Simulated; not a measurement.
Born–Oppenheimer molecular dynamics of Cl₃GeH₃S (8 atoms, charge 0, multiplicity 1). It starts at the highest image of a converged band. Of that band: Neighbouring images differ by up to 2.1 eV, so the band resolves the path poorly. A vibrational analysis at the climbing image gives one clearly imaginary mode, 1230i cm⁻¹: a first-order saddle point.

Method: RKS r2SCAN-D4/def2-SVP.

| Item | Value |
| --- | --- |
| ensemble | NVE (velocity Verlet) |
| time step | 0.5 fs |
| steps asked | 200 |
| starting velocities drawn for | 300 K |
| seed | 8677 |

Frames 0.5 fs apart, positions in Å, forces in eV/Å.

Velocities at 45 fs (Å/ps):

```
Ge -5.97 0.56 -0.98
H 51.31 29.41 61.47
Cl -5.74 2.56 5.29
Cl 2.84 -1.00 -0.21
Cl -0.75 -4.03 -5.59
S 13.41 -0.43 -0.97
H 22.57 -8.47 -17.75
H 57.95 39.54 75.82
```

```xyz
8
Properties=species:S:1:pos:R:3:forces:R:3 time_fs=45 energy_less_start_eV=-1.420 T=2131
Ge -0.507 -0.064 -0.240 0.04 -0.80 -0.55
H 1.783 1.390 3.773 -0.07 0.02 -0.01
Cl 1.670 -0.397 -0.026 -0.86 -0.02 0.68
Cl -0.397 1.870 -1.127 -0.38 0.21 -0.14
Cl -0.974 -1.717 -1.565 0.27 0.12 -0.28
S -2.510 -0.114 0.840 0.78 0.61 0.46
H -2.303 -1.181 1.646 0.16 -0.10 -0.15
H 1.070 1.636 3.874 0.07 -0.02 0.00
8
Properties=species:S:1:pos:R:3:forces:R:3 time_fs=45.5 energy_less_start_eV=-1.432 T=2146
Ge -0.510 -0.063 -0.240 0.12 -0.83 -0.60
H 1.808 1.405 3.804 -0.05 0.01 -0.01
Cl 1.667 -0.396 -0.024 -0.87 -0.03 0.68
Cl -0.396 1.870 -1.127 -0.39 0.22 -0.14
Cl -0.975 -1.719 -1.568 0.27 0.14 -0.26
S -2.503 -0.114 0.840 0.72 0.62 0.48
H -2.292 -1.185 1.637 0.16 -0.12 -0.14
H 1.099 1.655 3.912 0.05 -0.01 0.00
8
Properties=species:S:1:pos:R:3:forces:R:3 time_fs=46 energy_less_start_eV=-1.443 T=2161
Ge -0.513 -0.063 -0.241 0.19 -0.86 -0.66
H 1.834 1.420 3.835 -0.03 0.00 -0.01
Cl 1.664 -0.395 -0.021 -0.87 -0.03 0.67
Cl -0.395 1.869 -1.127 -0.39 0.23 -0.15
Cl -0.975 -1.721 -1.571 0.28 0.17 -0.24
S -2.496 -0.114 0.839 0.65 0.63 0.51
H -2.280 -1.190 1.627 0.15 -0.14 -0.12
H 1.128 1.675 3.950 0.02 -0.01 0.00
8
Properties=species:S:1:pos:R:3:forces:R:3 time_fs=46.5 energy_less_start_eV=-1.454 T=2174
Ge -0.516 -0.063 -0.241 0.26 -0.88 -0.72
H 1.859 1.435 3.865 0.00 -0.01 -0.01
Cl 1.661 -0.393 -0.018 -0.87 -0.04 0.67
Cl -0.393 1.869 -1.127 -0.40 0.24 -0.16
Cl -0.975 -1.723 -1.574 0.28 0.19 -0.21
S -2.489 -0.114 0.839 0.59 0.64 0.54
H -2.268 -1.195 1.618 0.14 -0.15 -0.12
H 1.158 1.695 3.987 0.00 0.00 0.00
8
Properties=species:S:1:pos:R:3:forces:R:3 time_fs=47 energy_less_start_eV=-1.464 T=2187
Ge -0.519 -0.063 -0.242 0.34 -0.90 -0.78
H 1.884 1.449 3.896 0.02 -0.01 -0.02
Cl 1.658 -0.392 -0.015 -0.87 -0.05 0.67
Cl -0.392 1.868 -1.127 -0.41 0.25 -0.17
Cl -0.976 -1.725 -1.577 0.29 0.22 -0.19
S -2.482 -0.114 0.839 0.52 0.64 0.58
H -2.255 -1.200 1.608 0.13 -0.16 -0.11
H 1.187 1.714 4.025 -0.02 0.01 0.01
8
Properties=species:S:1:pos:R:3:forces:R:3 time_fs=47.5 energy_less_start_eV=-1.473 T=2200
Ge -0.522 -0.062 -0.242 0.42 -0.91 -0.84
H 1.910 1.464 3.926 0.03 -0.02 -0.02
Cl 1.655 -0.391 -0.012 -0.87 -0.05 0.67
Cl -0.391 1.868 -1.127 -0.41 0.26 -0.17
Cl -0.976 -1.727 -1.579 0.29 0.24 -0.17
S -2.475 -0.114 0.838 0.46 0.63 0.63
H -2.242 -1.206 1.598 0.12 -0.16 -0.11
H 1.216 1.734 4.063 -0.03 0.02 0.01
8
Properties=species:S:1:pos:R:3:forces:R:3 time_fs=48 energy_less_start_eV=-1.482 T=2211
Ge -0.525 -0.062 -0.243 0.51 -0.93 -0.90
H 1.935 1.479 3.957 0.03 -0.02 -0.02
Cl 1.652 -0.390 -0.009 -0.87 -0.06 0.67
Cl -0.389 1.867 -1.127 -0.42 0.27 -0.18
Cl -0.976 -1.728 -1.582 0.30 0.27 -0.15
S -2.468 -0.114 0.838 0.39 0.61 0.68
H -2.229 -1.212 1.587 0.10 -0.15 -0.11
H 1.245 1.754 4.101 -0.04 0.02 0.01
8
Properties=species:S:1:pos:R:3:forces:R:3 time_fs=48.5 energy_less_start_eV=-1.490 T=2222
Ge -0.528 -0.062 -0.244 0.59 -0.94 -0.97
H 1.961 1.493 3.987 0.02 -0.02 -0.02
Cl 1.649 -0.388 -0.007 -0.87 -0.07 0.67
Cl -0.388 1.867 -1.127 -0.42 0.28 -0.19
Cl -0.977 -1.730 -1.585 0.30 0.29 -0.13
S -2.461 -0.114 0.838 0.32 0.58 0.74
H -2.216 -1.218 1.576 0.08 -0.14 -0.12
H 1.274 1.774 4.139 -0.03 0.01 0.01
8
Properties=species:S:1:pos:R:3:forces:R:3 time_fs=49 energy_less_start_eV=-1.498 T=2231
Ge -0.531 -0.062 -0.244 0.68 -0.95 -1.03
H 1.986 1.508 4.018 0.00 -0.01 -0.01
Cl 1.645 -0.387 -0.004 -0.87 -0.08 0.67
Cl -0.387 1.867 -1.128 -0.42 0.29 -0.20
Cl -0.977 -1.732 -1.588 0.30 0.31 -0.11
S -2.454 -0.114 0.838 0.25 0.55 0.81
H -2.202 -1.225 1.565 0.06 -0.11 -0.13
H 1.303 1.794 4.177 -0.01 0.01 0.01
8
Properties=species:S:1:pos:R:3:forces:R:3 time_fs=49.5 energy_less_start_eV=-1.504 T=2240
Ge -0.533 -0.062 -0.245 0.77 -0.96 -1.10
H 2.012 1.522 4.048 -0.02 0.00 -0.01
Cl 1.642 -0.386 -0.001 -0.86 -0.08 0.67
Cl -0.386 1.866 -1.128 -0.43 0.29 -0.20
Cl -0.977 -1.734 -1.591 0.31 0.33 -0.09
S -2.447 -0.114 0.838 0.18 0.51 0.88
H -2.188 -1.232 1.554 0.04 -0.09 -0.14
H 1.332 1.813 4.215 0.01 0.00 0.00
8
Properties=species:S:1:pos:R:3:forces:R:3 time_fs=50 energy_less_start_eV=-1.510 T=2247
Ge -0.536 -0.062 -0.246 0.86 -0.97 -1.17
H 2.038 1.537 4.079 -0.04 0.01 0.00
Cl 1.639 -0.385 0.003 -0.86 -0.09 0.67
Cl -0.385 1.866 -1.128 -0.43 0.30 -0.21
Cl -0.977 -1.736 -1.594 0.31 0.35 -0.07
S -2.440 -0.113 0.837 0.11 0.46 0.95
H -2.175 -1.240 1.542 0.01 -0.06 -0.16
H 1.361 1.833 4.253 0.04 -0.02 -0.01
8
Properties=species:S:1:pos:R:3:forces:R:3 time_fs=50.5 energy_less_start_eV=-1.515 T=2254
Ge -0.539 -0.062 -0.247 0.96 -0.97 -1.24
H 2.063 1.552 4.109 -0.06 0.02 0.01
Cl 1.635 -0.383 0.006 -0.85 -0.10 0.66
Cl -0.383 1.866 -1.128 -0.44 0.31 -0.22
Cl -0.977 -1.738 -1.597 0.31 0.37 -0.05
S -2.433 -0.113 0.838 0.04 0.42 1.02
H -2.161 -1.247 1.530 -0.01 -0.03 -0.17
H 1.390 1.853 4.291 0.06 -0.03 -0.01
```

Of the whole run (100 fs, mean temperature of the second half 2513 K): The conserved energy stayed within 0.022 meV per atom of its start (net change 0.004 meV per atom), so the integration is sound. The kinetic energy rose, since the run started high on the potential surface and went downhill. It ends in pieces (Cl3GeHS + H2), so much of that is their flight and rotation, not heat. A run of 0.1 ps of so small a system gives no equilibrium averages. The orbitals stay closed-shell, which can raise the energy where a bond breaks towards radicals; this wasn't checked here.

The run took 14 min on 4 threads of Intel(R) Xeon(R) Platinum 8259CL CPU @ 2.50GHz (Skylake/Cascade Lake), with other jobs on the host, peak memory 0.24 GiB.
